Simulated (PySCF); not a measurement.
Cl₃In (SMILES [Cl][In]([Cl])[Cl]), singlet, at a GFN2-xTB geometry (such geometries of metal compounds can be far from the true shape) (core potentials on In); B3LYP/def2-SVP (PySCF).

A correct input:

Input for PySCF:
```python
from pyscf import gto, scf, dft

mol = gto.M(
    atom='''
In
Cl 1 2.296288
Cl 1 2.296288 2 120.000000
Cl 1 2.296288 2 120.000000 3 180.000000
''',
    basis='def2-svp',
    ecp={'In': 'def2-svp'},
    charge=0,
    spin=0,
    verbose=3,
)

mf = dft.RKS(mol)
mf.xc = 'b3lyp'
mf.kernel()
```

It converges to -1570.54784 Eh.

Edit:
```diff
     charge=0,
-    spin=0,
+    spin=1,
 )
```

What happens when this is run?

spin was given the multiplicity 2S+1, but PySCF reads 2S. The run stops with an error: `RuntimeError: Electron number 72 and spin 1 are not consistent`.

Edit:
```diff
 mf.xc = 'b3lyp'
+mf.max_cycles = 200
+mf.conv_tol = 1e-2
 mf.kernel()
```

What does the program do after this edit?

mf.max_cycles is no attribute (max_cycle is), and conv_tol is loose. The run ends without an error, but with the wrong result: -1570.54635 Eh against -1570.54784 Eh for the correct input (0.93 kcal/mol).

Edit:
```diff
 mf = dft.RKS(mol)
-mf.xc = 'b3lyp'
+mf.func = 'b3lyp'
 mf.kernel()
```

Predict the outcome of the edited job.

The functional was set on a name that is no attribute, so the default LDA ran. The run ends without an error, but with the wrong result: -1565.68235 Eh against -1570.54784 Eh for the correct input (4.87 Eh). Signs: functional in use LDA,VWN in place of b3lyp.

Edit:
```diff
 ''',
-    basis='def2-svp',
-    ecp={'In': 'def2-svp'},
+    basis='6-311g**',
     charge=0,
```

What happens when this is run?

6-311G** has no functions for one of the elements. The run stops with an error: `pyscf.lib.exceptions.BasisNotFoundError: Basis set not found for In in 6-311g**`.
